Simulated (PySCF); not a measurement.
**How the electrostatic solvation energy scales with the dielectric constant**

System: CH4FGaO2, singlet, at a GFN2-xTB geometry (such geometries of metal compounds can be far from the true shape). Level: PBE/6-31G (PySCF). Sums are taken with unrounded values, so a last digit can differ.

IEF-PCM at a fixed geometry gives E(solvent) - E(gas) = -10.48 kcal/mol in water (ε = 78.3553). Other solvents: dimethylsulfoxide (ε = 46.826), acetonitrile (ε = 35.688), tetrahydrofuran (ε = 7.4257).

Question: Estimate the other solvents by scaling with f(ε) = (ε - 1)/(2ε + 1) (Onsager, for a dipole).

Answer: f = 0.4905 for water; each estimate is -10.48 × f(ε)/0.4905.
| solvent | f(ε) | estimate (kcal/mol) | IEF-PCM run (kcal/mol) |
|---|---|---|---|
| dimethylsulfoxide | 0.4842 | -10.35 | -10.34 |
| acetonitrile | 0.4793 | -10.24 | -10.23 |
| tetrahydrofuran | 0.4054 | -8.66 | -8.55 |
The scaling leaves out higher multipoles, the cavity's shape and the solute's polarisation. Cavity and dispersion terms are in neither column.
